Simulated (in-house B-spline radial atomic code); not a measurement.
Radial electron density of neutral curium, [Rn] 5f7 6d1 7s2. Level of theory: Dirac-Kohn-Sham LDA exchange-only, spherical fractional occupations, Fermi nucleus of rms radius 5.81532 fm; calculated with an all-electron radial atomic-structure program (B-spline basis).

Columns: r (bohr), 4πr²n(r) (electrons per bohr), bar.

```
0.000264    4.639 #
0.000334     6.55 ##
0.000423     9.17 ##
0.000535     12.7 ###
0.000678    17.48 ####
0.000858    23.78 ######
 0.00109    32.16 ########
 0.00137    42.36 ##########
 0.00174    55.63 #############
  0.0022    71.28 #################
 0.00279    89.44 #####################
 0.00353    108.7 ##########################
 0.00447    127.3 ##############################
 0.00566    142.6 ##################################
 0.00716    151.4 ####################################
 0.00907    151.8 ####################################
  0.0115    144.6 ##################################
  0.0145    135.7 ################################
  0.0184    133.9 ################################
  0.0233    146.6 ###################################
  0.0295    170.1 ########################################
  0.0373    186.9 ############################################
  0.0473    180.4 ##########################################
  0.0599    158.7 #####################################
  0.0758    154.6 ####################################
  0.0959    176.2 #########################################
   0.121    180.6 ###########################################
   0.154    142.2 #################################
   0.195    116.4 ###########################
   0.246    131.3 ###############################
   0.312    125.8 ##############################
   0.395    80.07 ###################
     0.5     49.8 ############
   0.633     44.2 ##########
   0.801    35.07 ########
    1.01    22.91 #####
    1.28    15.03 ####
    1.63    9.318 ##
    2.06     4.83 #
    2.61    2.278 #
     3.3    1.249 
    4.18   0.7209 
    5.29    0.337 
    6.69   0.1107 
    8.47  0.02412 
    10.7 0.003631 
    13.6 0.000382
```

On this grid the curve has 4 maxima, near 0.00907, 0.0373, 0.121, 0.246 bohr.

The 5f7/2 radial function P(r) = rR(r), positive near the nucleus, with its small component Q(r) (sign convention: Q ≈ (P' + κP/r)/2c):

```csv
r (bohr),P,Q
0.0184,0.001311,-0.0001084
0.0295,0.006607,-0.0005301
0.0473,0.02915,-0.002246
0.0758,0.1051,-0.007692
0.121,0.2797,-0.01929
0.195,0.4776,-0.03166
0.312,0.328,-0.02635
0.5,-0.3492,-0.001932
0.801,-0.9201,0.01443
1.28,-0.8226,0.0115
2.06,-0.417,0.004362
3.3,-0.1388,0.001038
5.29,-0.02942,0.0001602
8.47,-0.003151,1.323e-05
```

Cost: the run behind this took 3.7 s of wall time on one thread (processor not recorded).
